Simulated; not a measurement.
All-electron atom: the mendelevium ion Md11+ in [Hg] 5f7 6p3 (not the ground configuration).

Method: scalar-relativistic Kohn-Sham, PBEsol, spin-polarised, spherical densities, finite nucleus; open shells are filled with parallel spins first (spin-orbit coupling, left out, can overturn this in heavy ions); Fermi nuclear charge, rms radius 5.89 fm (estimated from 0.836 A^(1/3) + 0.57 fm); computed with a radial shooting solver on a logarithmic mesh with Libxc functionals.

Energy parts (Ry):
part                        energy
total                  -71132.8919
kinetic                 87404.4295
electron-nucleus      -182254.5479
Hartree                 24808.0658
exchange-correlation    -1090.8393

Orbitals (lengths in bohr, moments of r in powers of bohr; <r^-3> diverges for s and p1/2):
orbital  occ.  eigenvalue (Ry)  <r^-3>
1s up       1        -10757.53       -
1s down     1        -10757.51       -
2s up       1        -2099.219       -
2s down     1        -2099.204       -
2p up       3        -1682.705   71420
2p down     3        -1682.686   71420
3s up       1        -556.2379       -
3s down     1        -556.1233       -
3p up       3        -443.0186   17980
3p down     3        -442.8963   17990
3d up       5        -358.5355    1816
3d down     5        -358.4354    1817
4s up       1        -159.6698       -
4s down     1        -159.5849       -
4p up       3        -122.8049    4972
4p down     3        -122.7277    4971
4d up       5        -90.61990   466.2
4d down     5        -90.53390   466.2
4f up       7        -58.31299   108.0
4f down     7        -58.19265   108.0
5s up       1        -47.94828       -
5s down     1        -47.60295       -
5p up       3        -35.98522    1319
5p down     3        -35.56806    1331
5d up       5        -24.72812   107.3
5d down     5        -24.24927   108.7
5f up       7        -14.06849   17.15
5f down     0        -13.52121   17.49
6s up       1        -17.47922       -
6s down     1        -16.87970       -
6p up       3        -13.86786   327.8
6p down     0        -13.30610   319.1

The highest occupied level is 6p up at -188.68 eV. Spin moment in Bohr magnetons: 10. The spin density at the nucleus is -162.8 e/bohr^3 (1s -15.3, 2s -4.0, 3s -46.7, 4s 45.0, 5s -152.1, 6s 10.4). The electron density at the nucleus is 1.494e+07 e/bohr^3 (large components only). The density falls to 0.001 e/bohr^3 at r = 2.50 bohr.

Time and hardware: the calculation behind this needed 0.26 s (wall time) on one thread (processor not recorded).
